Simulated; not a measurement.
Values are calculated unless marked as measured or tabulated.
Correlation energies from several functionals, in hartree. Species: Rf4+ [Rn] 5f14; Rb [Kr] 5s1. Code: a radial shooting solver on a logarithmic mesh with Libxc functionals. Model: non-relativistic Kohn-Sham, PBE, spin-polarised, spherical densities, point nucleus. Every spin shell is full or empty, so the densities are truly spherical. Functionals are evaluated on that one density, not self-consistently.

functional     Rf4+       Rb
PW92        -11.044  -3.3448
VWN5        -11.087  -3.3598
PZ          -11.058  -3.3428
Wigner      -5.4703  -1.9277
LYP         -5.6493  -1.7827
P86         -7.4388  -2.0494
PW91        -7.1181  -1.9509
OP (B88)    -5.5863  -1.7203
TPSS        -6.6501  -1.8008
revTPSS     -6.6931  -1.8280
SCAN        -6.7086  -1.7982
r2SCAN      -6.7079  -1.8132
B95         -8.3555  -2.1632
Tao-Mo      -6.5377  -1.7194

Of two timed runs behind this, the shorter took 0.3 s of wall time and the longer 0.48 s, on one thread of Arm Neoverse N1. The hosts were shared with other jobs.
